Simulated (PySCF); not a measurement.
C5H8FNSi (charge +1 and doublet state).
Geometry (GFN2-xTB, Å), atoms numbered from 1 in this order:
```
atom  x, y, z in Å
C1     2.608   -0.373    0.299
C2     1.249    0.036   -0.043
C3     0.039   -0.562    0.460
F4    -0.035   -1.569    1.284
N5    -1.042    0.030   -0.020
Si6   -2.803   -0.366    0.298
C7    -0.581    1.039   -0.857
C8     0.793    1.059   -0.886
H9     2.872   -0.005    1.299
H10    3.331    0.033   -0.404
H11    2.690   -1.460    0.363
H12   -3.320    0.959    0.623
H13   -2.716   -1.318    1.393
H14   -3.217   -0.896   -0.997
H15   -1.282    1.667   -1.372
H16    1.405    1.733   -1.451
```

Identity: `CC1=C(F)N([SiH3])[CH][CH+]1` [radical] (charge +1).

Computed, not measured: UKS B3LYP, pcH-1 on C F H N Si, non-relativistic, mean-field spin-orbit, GIAO (PySCF 2.14.0). Isolated species at its GFN2-xTB geometry, gas phase. A GFN2-xTB geometry isn't a minimum of the functional, and hyperfine couplings can be far from their values at a DFT geometry, by a factor of two or more for some ions and for spin on atoms past the first row. No stability test was run, so a lower SCF solution isn't excluded.

(1) Predict the first-order ENDOR lines of N5, F4, H9/H10/H11, H15 and H16 under fast tumbling at B = 1217.3 mT (Q band).

(2) Which pairs are centred on the nuclear Larmor frequency, and which on half the coupling?

Results:

(1) For S = 1/2 in fast tumbling each set of equivalent nuclei gives two lines, ν± = |νn ± a/2| to first order, with νn = g_N μN B/h and μN/h = 7.62259 MHz/T.

| nuclei | isotope | g_N | νn (MHz) | a_iso (MHz) | lower line (MHz) | upper line (MHz) |
| --- | --- | --- | --- | --- | --- | --- |
| N5 | 14N | 0.4038 | 3.75 | -8.12 | 0.31 | 7.80 |
| F4 | 19F | 5.2577 | 48.79 | 81.73 | 7.92 | 89.65 |
| H9/H10/H11 | 1H | 5.5857 | 51.83 | 41.89 | 30.88 | 72.78 |
| H15 | 1H | 5.5857 | 51.83 | -36.37 | 33.65 | 70.01 |
| H16 | 1H | 5.5857 | 51.83 | 3.55 | 50.05 | 53.61 |

(2) Centred on νn, since |a| < 2νn: F4, H9/H10/H11, H15 and H16. Centred on |a|/2 and split by 2νn: N5.

Means are taken over nuclei equivalent by connectivity, which assumes that they swap fast. The three 1H nuclei of mean +41.9 MHz run from 6.1 to 82.4 MHz in the frozen geometry.

Cost: the PySCF run behind this (16 atoms in its input) took 1.8 min on one thread of Arm Neoverse V1, with a peak memory of 0.97 GiB. The host was shared with other jobs, which can slow a run.
